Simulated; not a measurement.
Two isomers of C3H10SSi: A = `CC[SiH2]SC`, B = `CC(C)([SiH3])S`.

Program: an electronic-structure code. Geometries: PBE0-D4/def2-TZVP. ΔE: electronic, gas phase. CBS: MP2 limit from def2 TZ/QZ plus the TZ coupled-cluster correction, frozen cores. DFT in def2-TZVPP. B3LYP here is the variant with VWN-RPA as its local correlation; programs differ in this. One conformer a species, not always the lowest.

A:

```xyz
15

C    -1.112   -0.941    1.459
C    -0.729   -1.108   -0.007
Si   -0.780    0.485   -0.993
S     0.493    1.996   -0.192
C     2.103    1.187   -0.424
H    -1.058   -1.890    1.999
H    -2.132   -0.561    1.561
H    -0.452   -0.231    1.961
H    -1.400   -1.817   -0.508
H     0.275   -1.538   -0.098
H    -2.139    1.087   -0.957
H    -0.390    0.203   -2.404
H     2.257    0.914   -1.469
H     2.865    1.909   -0.135
H     2.199    0.304    0.208
```

B:

Z-matrix (Å, degrees):
```
C
C 1 1.525
H 1 1.091 2 111.7
H 1 1.095 2 110.8 3 121.2
H 1 1.095 2 110.3 3 -119.9
C 2 1.525 1 110.9 3 179.3
Si 2 1.900 1 109.5 3 -59.7
S 2 1.822 1 110.8 3 55.9
H 6 1.095 2 110.3 1 -59.5
H 6 1.091 2 111.7 1 -179.4
H 6 1.095 2 110.8 1 59.5
H 7 1.488 2 107.6 1 -61.1
H 7 1.486 2 110.5 1 179.7
H 7 1.486 2 110.5 1 58.1
H 8 1.347 2 96.7 1 61.5
```

(1) Which is lower in electronic energy at CCSD(T)/CBS, and by how much? (An estimate is asked.)

(2) Give E(B) − E(A) in kcal/mol with B2PLYP, HF/def2-TZVPP, PBE-D4, MP2/def2-TZVPP, r2SCAN-D4, B3LYP, CCSD(T)/def2-TZVPP. (Best estimate.)

Largest T1 diagnostic: 0.010.

## Answers

(1) The calculation gave: A, by 22.2 kcal/mol.

(2) The calculation gave: B2PLYP 23.8, HF/def2-TZVPP 25.7, PBE-D4 23.7, MP2/def2-TZVPP 21.3, r2SCAN-D4 24.1, B3LYP 25.3, CCSD(T)/def2-TZVPP 21.4. None reverses the order clearly.

In def2-TZVPP, CCSD(T) changes the Hartree–Fock value by −4.4 kcal/mol (the triples alone add −0.6 kcal/mol) and MP2 changes it by −4.4 kcal/mol. The D4 term adds −1.7 kcal/mol with B3LYP and −0.8 kcal/mol with PBE0; it sums over pairs of atoms, weighted by their polarisabilities, and B3LYP, whose exchange is more repulsive, gets the larger term.

Wall-clock times of runs on species here (15 atoms): PBE0-D4/def2-TZVPP single point (2 runs), 2.3 to 4.2 s each; PBE-D4/def2-TZVPP single point (2 runs), 3.6 to 4.4 s each; r2SCAN-D4/def2-TZVPP single point (2 runs), 3.7 to 4.5 s each; CCSD(T)/def2-TZVPP single point (2 runs), 5.5 to 6.5 s each; PBE0-D4/def2-TZVP relaxation (2 runs), 15 to 16 s each. They ran on one NVIDIA H100 GPU, with 2 threads of AMD EPYC 7R13. The hosts and some GPUs were shared with other jobs. The program was a development build.
